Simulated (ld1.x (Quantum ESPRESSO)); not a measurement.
Plane-wave convergence, PAW potential for cerium

```
Element                 : cerium (Ce)
Generator               : ld1.x (Quantum ESPRESSO) 7.5
Type                    : PAW
Functional              : BLYP
Relativity              : scalar-relativistic
Frozen core             : [Kr]
Valence charge          : 22
Reference configuration : 4d10 4f1 5s2 5p6 5d1 6s1.75 6p0.25
Partial waves           : 5s (bound): rcut 1.95, rcutus 2.20 bohr; 6s (bound): rcut 1.95, rcutus 2.20 bohr; 5p (bound): rcut 2.30, rcutus 2.60 bohr; 6p (bound): rcut 2.30, rcutus 2.60 bohr; 4d (bound): rcut 1.00, rcutus 1.05 bohr; 5d (bound): rcut 1.00, rcutus 1.05 bohr; 4f (bound): rcut 1.40, rcutus 1.85 bohr; 4f channel at 0.05 Ry: rcut 1.40, rcutus 1.85 bohr
Local potential         : all-electron potential smoothed inside 2.10 bohr (lloc = -2)
Core correction         : a·sin(br)/r model core, default radius (core density twice the valence density)
Augmentation charge     : BESSEL, radius 1.10 bohr
```

The pseudo-atom Hamiltonian at the reference potential is diagonalised in spherical Bessel functions j_l(qr) that vanish at 20 bohr, with q² up to the cutoff. All-electron valence levels (Ry): 5s -2.9884, 6s -0.2769, 5p -1.7095, 6p -0.0981, 4d -8.1199, 5d -0.2289, 4f -0.4003.

How do the lowest levels (Ry) of each channel move with the cutoff, and are there ghosts?

| cutoff (Ry) | s #1 | s #2 | s #3 | p #1 | p #2 | d #1 | d #2 | d #3 | f #1 | Σ f·Δε (mRy) |
| --- | --- | --- | --- | --- | --- | --- | --- | --- | --- | --- |
| 8 | -2.9786 | -0.2723 | -0.0074 | -1.6984 | -0.0881 | -0.8433 | 0.0174 | 0.1033 | 0.0791 | 73590.1 |
| 18 | -2.9882 | -0.2768 | -0.0081 | -1.7094 | -0.0979 | -3.4533 | -0.0132 | 0.0673 | 0.0243 | 47308.4 |
| 35 | -2.9884 | -0.2769 | -0.0082 | -1.7095 | -0.0980 | -6.3825 | -0.0555 | 0.0501 | -0.3968 | 17552.2 |
| 55 | -2.9884 | -0.2769 | -0.0082 | -1.7095 | -0.0980 | -7.7250 | -0.0984 | 0.0422 | -0.4000 | 4080.9 |
| 80 | -2.9884 | -0.2769 | -0.0082 | -1.7095 | -0.0980 | -8.0738 | -0.1524 | 0.0365 | -0.4003 | 538.4 |
| 120 | -2.9884 | -0.2769 | -0.0082 | -1.7095 | -0.0980 | -8.1171 | -0.2215 | 0.0320 | -0.4004 | 36.7 |
| 200 | -2.9884 | -0.2769 | -0.0082 | -1.7095 | -0.0980 | -8.1197 | -0.2288 | 0.0316 | -0.4004 | 3.0 |
| 350 | -2.9884 | -0.2769 | -0.0082 | -1.7095 | -0.0980 | -8.1200 | -0.2289 | 0.0316 | -0.4004 | 0.1 |
| 400 | -2.9884 | -0.2769 | -0.0082 | -1.7095 | -0.0980 | -8.1200 | -0.2289 | 0.0316 | -0.4004 | 0.0 |

Result: no extra level below or beside the all-electron valence levels (s, p, d, f tested); 10 mRy is reached at 160 Ry and 1 mRy at 260 Ry.

Test run stopped at test 3 of 7 (negative rho).

The run behind this took 3.2 s (wall time) on one thread (processor not recorded).
